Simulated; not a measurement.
CClGeN, SMILES `[C-]#[N+][Ge][Cl]` (excited triplet) (charge 0, multiplicity 3). This triplet is an excited state, 2.52 eV above the relaxed singlet at the level frozen-core CCSD(T)/cc-pVTZ.

Cartesian coordinates (Å):
```xyz
4

C     -2.0248    -0.3745     0.1136
N     -0.9489     0.0427    -0.1291
Ge     0.6629     0.8507    -0.4942
Cl     2.3109    -0.5190    -0.8513
```
Charge 0, spin multiplicity 3.

Question: Give the natural occupations of the active orbitals, the CASSCF energy and the corrected energy for frozen-core SC-NEVPT2@CASSCF(6e,6o)/cc-pVTZ // B3LYP-D3(BJ)/def2-TZVP.

Answer: 
- natural occupations = 1.95, 1.95, 1.00, 1.00, 0.05, 0.05
- CASSCF energy = -2627.2989 Ha
- corrected energy = -2627.8657 Ha
